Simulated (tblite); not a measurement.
Compound: C5H11P3.
Numbering: `[CH:1]#[C:2][P:3]([CH2:4][PH2:5])[CH2:6][CH2:7][PH2:8]` (hydrogens: H9 on C1; H10, H11 on C4; H12, H13 on P5; H14, H15 on C6; H16, H17 on C7; H18, H19 on P8)

Geometry (GFN2-xTB, Å), atoms numbered from 1 in this order:
```xyz
19
C5H11P3 angstrom
C      2.371   -2.166    1.132
C      1.503   -1.353    0.949
P      0.215   -0.147    0.871
C      0.982    0.938   -0.436
P      2.300    1.965    0.386
C     -0.956   -1.108   -0.205
C     -2.229   -0.285   -0.387
P     -2.504    0.703    1.173
H      3.130   -2.884    1.246
H      0.209    1.618   -0.809
H      1.376    0.342   -1.264
H      3.193    0.909    0.560
H      2.918    2.362   -0.801
H     -1.182   -2.027    0.343
H     -0.492   -1.384   -1.157
H     -3.094   -0.935   -0.543
H     -2.155    0.386   -1.247
H     -1.849    1.862    0.752
H     -3.745    1.212    0.771
```

Level: GFN2-xTB in tblite, geometry and Hessian alike; calculated harmonic values, unscaled, isolated species. Errors from tens to a few hundred cm⁻¹ against measured bands are possible. Modes of hydrogen on phosphorus can be 10 to 20 % off. One conformer, not necessarily the lowest.

Harmonic wavenumbers (cm⁻¹): 37.9, 59.6, 87.2, 99.1, 113.7, 149.8, 161.4, 186.8, 243.7, 287.6, 319.3, 349.4, 390.7, 624.9, 643.3, 658.4, 664.6, 683.3, 704.4, 708.6, 738.8, 746.0, 803.4, 854.7, 863.9, 898.1, 931.2, 1031.1, 1039.5, 1072.7, 1110.3, 1138.9, 1142.5, 1148.5, 1231.1, 1241.2, 1382.4, 1433.4, 1457.9, 2189.5, 2251.8, 2263.9, 2288.7, 2326.5, 2917.5, 2921.6, 2926.5, 2939.0, 2952.2, 2954.7, 3364.7.

A = 1543, B = 761.0, C = 584.9 MHz; mass 164.007 u (most abundant isotopes); point group C1, symmetry number 1.

Task: What is the zero-point energy?

Result: Half the sum of the wavenumbers: 29868 cm⁻¹ = 85.40 kcal/mol.

Task: Give the ideal-gas entropy at 298.15 K and 1 bar in the rigid-rotor, harmonic-oscillator model (classical rotation).

Result: Translation 41.22, rotation 30.53, vibration 38.76: S = 110.5 cal/(mol K).

Task: And Cp and H(298.15 K) − H(0)?

Result: Cp = 44.69 cal/(mol K), of which vibrations give 36.75 (their classical limit is 51 R = 101.3); H(298.15 K) − H(0) = 8.24 kcal/mol without the zero-point energy, 5.87 from vibrations.

Task: Which modes carry the vibrational entropy at 298.15 K?

Result: 37.9 cm⁻¹: 5.37; 59.6 cm⁻¹: 4.47; 87.2 cm⁻¹: 3.72; 99.1 cm⁻¹: 3.47; 113.7 cm⁻¹: 3.20; 149.8 cm⁻¹: 2.67 cal/(mol K); the other 45 give 15.85 together.

Task: What must be added to the electronic energy to get the Gibbs energy at 298.15 K and 1 bar?

Result: ZPE + [H(298.15 K) − H(0)] − T·S = 85.40 + 8.24 − 32.95 = 60.69 kcal/mol.

Hindered rotation and anharmonicity are outside this model. Other conformers, if any are populated, would add a mixing term that is left out. The structure is chiral; the term R ln 2 for an equal mix with its mirror image is left out.

The GFN2-xTB harmonic vibrations run behind this (19 atoms in its input) took 2.3 s (wall time) on one thread of Intel Xeon Platinum 8259CL. The host was shared, so the time is rough.
